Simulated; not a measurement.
`CCB(C)O` + `OCS` → `CB(O)SCO` + `CC`  (ligand exchange at a B–C bond)

Computed with an electronic-structure code on PBE0-D4/def2-TZVP structures; ΔE is electronic, products minus reactants. CBS: MP2 limit from def2 TZ/QZ plus the TZ coupled-cluster correction, frozen cores. This one scheme is used for every species. DFT in def2-TZVPP. B3LYP here is the variant with VWN-RPA as its local correlation; programs differ in this. One conformer a species, not always the lowest.

Problem. Is it downhill or uphill in electronic energy at CCSD(T)/CBS, and by how much? (Estimate.)

Solution. Computed: Downhill: ΔE = -19.1 kcal/mol.

Problem. What do these levels give: PBE-D4, PBE0-D4, B3LYP-D4, ωB97M-V, B2PLYP, PBE, r2SCAN, B3LYP, MP2/def2-TZVPP, CCSD/def2-TZVPP, SCS-MP2/def2-QZVPP, CCSD/CBS(def2)? (Best estimate.)

Solution. The calculation gave: PBE-D4 -20.8, PBE0-D4 -20.1, B3LYP-D4 -19.9, ωB97M-V -18.7, B2PLYP -19.5, PBE -20.2, r2SCAN -20.8, B3LYP -19.0, MP2/def2-TZVPP -20.3, CCSD/def2-TZVPP -18.2, SCS-MP2/def2-QZVPP -19.4, CCSD/CBS(def2) -18.3 kcal/mol.

Largest T1 diagnostic among the species: 0.012.

In def2-TZVPP, CCSD(T) changes the Hartree–Fock value by −1.4 kcal/mol (the triples alone add −0.9 kcal/mol) and MP2 changes it by −2.7 kcal/mol. The D4 term adds −0.9 kcal/mol with B3LYP and −0.5 kcal/mol with PBE0; it sums over pairs of atoms, weighted by their polarisabilities, and B3LYP, whose exchange is more repulsive, gets the larger term.

Wall times of runs on species here (7 to 14 atoms): PBE-D4/def2-TZVPP single point (4 runs), 0.75 to 7.5 s each on 2 to 4 threads, plus one NVIDIA H100 GPU for one of the runs; CCSD(T)/def2-QZVPP single point, 4.8 min on 2 threads. They ran on various AMD EPYC, Arm Neoverse and Intel Xeon processors (where recorded). Some hosts and some GPUs were shared with other jobs. The program was a development build.
